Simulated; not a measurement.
Results of a calculation; reference values are marked as such.
Bk2+, configuration [Rn] 5f9 7s(up 0, down 0) (the NIST ground configuration).

Code: a radial shooting solver on a logarithmic mesh with Libxc functionals. Model: scalar-relativistic Kohn-Sham, PBE, spin-polarised, spherical densities, finite nucleus; open shells are filled with parallel spins first (spin-orbit coupling, left out, can overturn this in heavy ions); Fermi nuclear charge, rms radius 5.82 fm (estimated from 0.836 A^(1/3) + 0.57 fm).

Energy parts (Ry):
| part | energy |
|---|---|
| total | -64095.1205 |
| kinetic | 77080.2445 |
| electron-nucleus | -163724.5650 |
| Hartree | 23588.5309 |
| exchange-correlation | -1039.3309 |

Orbitals (lengths in bohr, moments of r in powers of bohr; <r^-3> diverges for s and p1/2; r(max) is where P^2 peaks; r(90%) holds 90 % of the orbital's charge):
orbital  occ.  eigenvalue (Ry)   <1/r>  r(90%)  <r^-3>    r(max)
1s up       1        -9707.113   135.3  0.0235       -  0.007360
1s down     1        -9707.113   135.3  0.0235       -  0.007360
2s up       1        -1853.688   31.93  0.0828       -   0.04444
2s down     1        -1853.687   31.93  0.0828       -   0.04444
2p up       3        -1510.714   25.86  0.0819   59690   0.03857
2p down     3        -1510.712   25.86  0.0819   59690   0.03857
3s up       1        -476.6643   11.71   0.201       -    0.1262
3s down     1        -476.6204   11.71   0.201       -    0.1262
3p up       3        -382.6052   10.02   0.212   14780    0.1303
3p down     3        -382.5587   10.02   0.212   14790    0.1303
3d up       5        -307.3608   9.236   0.200    1561    0.1068
3d down     5        -307.3244   9.237   0.200    1561    0.1068
4s up       1        -125.8465   5.128   0.420       -    0.2803
4s down     1        -125.8186   5.128   0.420       -    0.2803
4p up       3        -95.17390   4.448   0.460    3999    0.3021
4p down     3        -95.15100   4.448   0.460    3998    0.3021
4d up       5        -66.54151   4.016   0.487   389.0    0.3047
4d down     5        -66.51593   4.016   0.487   388.9    0.3047
4f up       7        -37.04422   3.677   0.495   88.89    0.2619
4f down     7        -37.00262   3.677   0.494   88.87    0.2620
5s up       1        -29.34695   2.351   0.848       -    0.5746
5s down     1        -29.21112   2.357   0.846       -    0.5740
5p up       3        -19.64263   2.010   0.966   999.2    0.6413
5p down     3        -19.46623   2.016   0.964    1006    0.6403
5d up       5        -10.03478   1.682    1.15   80.75    0.7182
5d down     5         -9.82409   1.687    1.15   81.42    0.7165
5f up       7         -1.37811   1.109    1.95   8.944    0.8977
5f down     2         -1.17387   1.088    2.05   8.674    0.8969
6s up       1         -5.10877  0.9986    1.89       -     1.211
6s down     1         -4.91237  0.9896    1.90       -     1.215
6p up       3         -2.83927  0.7764    2.40   153.2     1.466
6p down     3         -2.69702  0.7628    2.45   146.1     1.479
7s up       0         -1.12934  0.3765    4.73       -     2.993
7s down     0         -1.09242  0.3698    4.82       -     3.046

The highest occupied level is 5f down at -15.971 eV. The electron density at the nucleus is 1.055e+07 e/bohr^3 (large components only). Spin moment in Bohr magnetons: 5. Summed over all electrons, <r^2> = 54.68 bohr^2, which gives a Langevin (diamagnetic) susceptibility term of -43.3 x 10^-6 cm^3/mol. The spin density at the nucleus is -15.51 e/bohr^3 (1s 0.03, 2s -2.42, 3s -18.41, 4s 17.62, 5s -66.83, 6s 54.49). The density falls to 0.001 e/bohr^3 at r = 3.61 bohr.

Time and hardware: the calculation behind this needed 0.52 s (wall time) on one thread (processor not recorded).
